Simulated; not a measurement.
Values are calculated unless marked as measured or tabulated.
La2+, 55 electrons, occupied as [Kr] 4d10 5s2 5p4 5d3 (not the ground configuration). Code: a radial shooting solver on a logarithmic mesh with Libxc functionals. Model: Dirac Kohn-Sham, LDA (Slater exchange, Perdew-Wang correlation), spin-unpolarised, spherical densities, point nucleus; open shells are shared between the two j in proportion to 2j + 1.

Spin-orbit splittings of the eigenvalues, e(l+1/2) - e(l-1/2), with zeta = 2 splitting/(2l+1) and mean radii in bohr:

| shell | occ. | splitting (eV) | zeta (eV) | <r> j=l-1/2 | <r> j=l+1/2 |
|---|---|---|---|---|---|
| 2p | 6 | 412.6 | 275.1 | 0.08994 | 0.09604 |
| 3p | 6 | 80.38 | 53.59 | 0.2749 | 0.2870 |
| 3d | 10 | 17.22 | 6.886 | 0.2579 | 0.2617 |
| 4p | 6 | 17.25 | 11.50 | 0.6744 | 0.7016 |
| 4d | 10 | 3.000 | 1.200 | 0.7608 | 0.7705 |
| 5p | 4 | 2.764 | 1.843 | 1.698 | 1.771 |
| 5d | 3 | 0.2885 | 0.1154 | 2.428 | 2.459 |

Cost: the calculation behind this needed 0.19 s of wall time on one thread (processor not recorded).
